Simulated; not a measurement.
The structure below was handed to an optimiser as a first guess. C3H9Al (intended: SMILES C[CH2][AlH][CH3]), bond Al3-H10 stretched by 0.5 A.

```xyz
13

C     -1.6082     0.7810    -0.4747
C     -1.0124     0.2858     0.8357
Al     0.5306    -0.9456     0.5142
C      2.1168    -0.2963    -0.4975
H     -1.9793    -0.0750    -1.0777
H     -2.4601     1.4602    -0.2611
H     -0.8461     1.3404    -1.0580
H     -1.7868    -0.2587     1.4159
H     -0.6559     1.1511     1.4332
H      0.4699    -2.9165     1.2258
H      3.0200    -0.3731     0.1419
H      1.9586     0.7621    -0.7900
H      2.2529    -0.9155    -1.4077
```
Charge 0, spin multiplicity 1.

Question: Describe the outcome of relaxing it with PBE0/def2-TZVP, restricted as run.

Answer: After 32 energy evaluations the energy has fallen by 23.0 kcal/mol and the intended bonds are there. Against the start: Newly counted as bonds: Al3–H10 (2.10 → 1.60 Å). The end point (C1, very close to Cs): minimum.

Final geometry:
```xyz
13

C     -1.4554     1.0139    -0.3626
C     -1.1328     0.0228     0.7544
Al     0.6302    -0.8415     0.7219
C      1.9607    -0.5107    -0.6732
H     -1.4047     0.5431    -1.3483
H     -2.4578     1.4417    -0.2625
H     -0.7504     1.8497    -0.3782
H     -1.8835    -0.7798     0.7784
H     -1.2375     0.5076     1.7352
H      0.9855    -1.8678     1.8920
H      2.9085    -0.1790    -0.2353
H      1.6502     0.2364    -1.4074
H      2.1869    -1.4364    -1.2144
```

Bonds are judged by distance (1.2 times the sum of covalent radii, 1.32 for bridging hydrogen, 1.5 where pieces are held stiffly; atoms across a flat four-ring of two O, N, S or halogen bridges, and doubly bridged s-block atoms, are not joined).
